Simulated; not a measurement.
Consider the ligand exchange at a Ga–N bond: `[SiH3]C[NH][GaH2]` + `C[SeH]` → `C[Se][GaH2]` + `NC[SiH3]`.

Isolated molecules relaxed with PBE0-D4/def2-TZVP; ΔE leaves out vibrations. CBS: MP2 limit from def2 TZ/QZ plus the TZ coupled-cluster correction, frozen cores. For Ga, Se outer-core shells are correlated without core-valence functions, which leaves a few kJ/mol of doubt a bond. Scalar relativity is left out up to krypton. One conformer a species, not always the lowest.

```csv
species,HF/def2-QZVPP energy (Eh)
`[SiH3]C[NH][GaH2]`,-2309.24807
`C[SeH]`,-2440.10053
`C[Se][GaH2]`,-4363.99944
`NC[SiH3]`,-385.37362
```

(1) Work out ΔE.

Largest T1 diagnostic among the species: 0.015.

Results:

(1) ΔE = (-4363.99944) + (-385.37362) − (-2309.24807) − (-2440.10053) = -0.02446 Eh = -64.2 kJ/mol. CCSD(T)/CBS gives -56.1 kJ/mol.

From BLYP to BHLYP (50 % exact exchange), in def2-TZVPP and without D4, ΔE moves by −6.7 kJ/mol. In def2-TZVPP, CCSD(T) changes the Hartree–Fock value by +13.0 kJ/mol (the triples alone add +1.2 kJ/mol) and MP2 changes it by +12.0 kJ/mol. At CCSD(T), def2-SVP lies +13.5 kJ/mol from the extrapolated value and def2-TZVPP +3.6 kJ/mol.

Wall-clock times of runs on species here (6 to 12 atoms): PBE0-D4/def2-TZVPP single point (4 runs), 1.5 to 3.4 s each; PBE0-D4/def2-TZVP vibrational analysis (4 runs), 43 s to 2.4 min each. They ran on 2 to 4 threads of Arm Neoverse V1 or Arm Neoverse V2 (where recorded). Some hosts were shared with other jobs. The program was a development build.
